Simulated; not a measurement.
A set of 12 reactions (atomization), with CCSD(T)/CBS values in kJ/mol:

```
                                                    reaction       ΔE
                  `Cl[SiH]1CO1` → C• + Cl• + 3 H• + O• + Si•   2530.2
                      `[NH2][Ge][SH]` → Ge• + 3 H• + N• + S•   1854.6
                       `C=C[Se]C=N` → 3 C• + 5 H• + N• + Se•   3869.1
                       `FC1(F)CO1` → 2 C• + 2 F• + 2 H• + O•   2841.1
           `C[Si](N)(O)Br` → Br• + C• + 6 H• + N• + O• + Si•   4098.7
                   `OC1COB1F` → B• + 2 C• + F• + 4 H• + 2 O•   4313.2
 `[CH3][Ge]([NH2])([Cl])[Cl]` → C• + 2 Cl• + Ge• + 5 H• + N•   3398.0
`F[Si](Cl)(O[SiH3])O[SiH3]` → Cl• + F• + 6 H• + 2 O• + 3 Si•   4878.3
                           `OC1=NC1` → 2 C• + 3 H• + N• + O•   2827.7
           `Cl[SiH2]C1BN1` → B• + C• + Cl• + 5 H• + N• + Si•   3550.2
                  `F/C=N/[SiH3]` → C• + F• + 4 H• + N• + Si•   2842.3
       `CCO[Si](F)(OCC)OCC` → 6 C• + F• + 15 H• + 3 O• + Si•  10705.0
```

Gas-phase electronic energies from the program, PBE0-D4/def2-TZVP geometries. CBS: MP2 limit from def2 TZ/QZ plus the TZ coupled-cluster correction, frozen cores. Small cases extrapolate CCSD(T) itself. DFT in def2-TZVPP. B3LYP here is the variant with VWN-RPA as its local correlation; programs differ in this. Open shells (•) are unrestricted, without spin–orbit coupling. Spin–orbit coupling would lower the free atoms: a little for B, C, Cl, F, O, S, Si; clearly for Br, Ge, Se. For Br, Ge, Se outer-core shells are correlated without core-valence functions, so the limit isn't a true one: a few kJ/mol of doubt a bond, and 10 to 20 or more in all where bonds break to atoms. Scalar relativity is left out up to krypton. Each species was taken in one conformer, which may not be the lowest.

Q: Give the mean, mean absolute and largest difference (level minus CCSD(T)/CBS, kJ/mol) for: PBE-D4, r2SCAN-D4, PBE0-D4, ωB97X-V, ωB97M-V, PBE, PBE0, B3LYP, HF/def2-TZVPP, MP2/def2-TZVPP, HF/def2-QZVPP, MP2/def2-QZVPP, HF/CBS(def2), CCSD/CBS(def2). (Best estimate.)

A: The calculation gave: 
| level | mean | mean absolute | largest |
| --- | --- | --- | --- |
| PBE-D4 | 89.0 | 99.5 | 163.3 |
| r2SCAN-D4 | 8.9 | 17.9 | 33.9 |
| PBE0-D4 | 0.4 | 32.0 | -116.9 |
| ωB97X-V | 12.3 | 14.1 | 39.2 |
| ωB97M-V | 11.8 | 15.6 | 40.7 |
| PBE | 66.5 | 83.5 | 148.4 |
| PBE0 | -18.7 | 40.0 | -150.4 |
| B3LYP | -46.6 | 46.6 | -126.0 |
| HF/def2-TZVPP | -1147.8 | 1147.8 | -2768.3 |
| MP2/def2-TZVPP | -22.7 | 36.7 | -71.1 |
| HF/def2-QZVPP | -1140.6 | 1140.6 | -2751.0 |
| MP2/def2-QZVPP | 45.3 | 47.3 | 101.5 |
| HF/CBS(def2) | -1139.5 | 1139.5 | -2748.3 |
| CCSD/CBS(def2) | -67.8 | 67.8 | -139.2 |

The largest T1 diagnostic in the set is 0.014, for `[NH2][Ge][SH]` (customary mark 0.02).

CCSD(T)/CBS is a level of theory with its own doubt, and the functionals carry their triple-zeta basis error, so these figures describe this set and don't rank the functionals.

Wall-clock times of runs on species here (6 to 26 atoms): PBE-D4/def2-TZVPP single point (12 runs), 0.95 to 12 s each on 2 to 6 threads, plus one NVIDIA H100 GPU for 2 of the runs; r2SCAN-D4/def2-TZVPP single point (12 runs), 1.9 to 12 s each on 2 to 6 threads, plus one NVIDIA H100 GPU for 2 of the runs; B97M-V/def2-TZVPP single point (7 runs), 3 to 11 s each on 2 to 6 threads, plus one NVIDIA H100 GPU for one of the runs; CCSD(T)/def2-QZVPP single point, 11 s on one NVIDIA H100 GPU, with 2 threads; PBE0-D4/def2-TZVP relaxation (12 runs), 9 s to 4.3 min each on 2 to 6 threads, plus one NVIDIA H100 GPU for 3 of the runs; PBE0-D4/def2-TZVP vibrational analysis (5 runs), 29 to 99 s each on 2 to 4 threads. They ran on various AMD EPYC, Arm Neoverse and Intel Xeon processors (where recorded). Some hosts and some GPUs were shared with other jobs. The program was a development build.
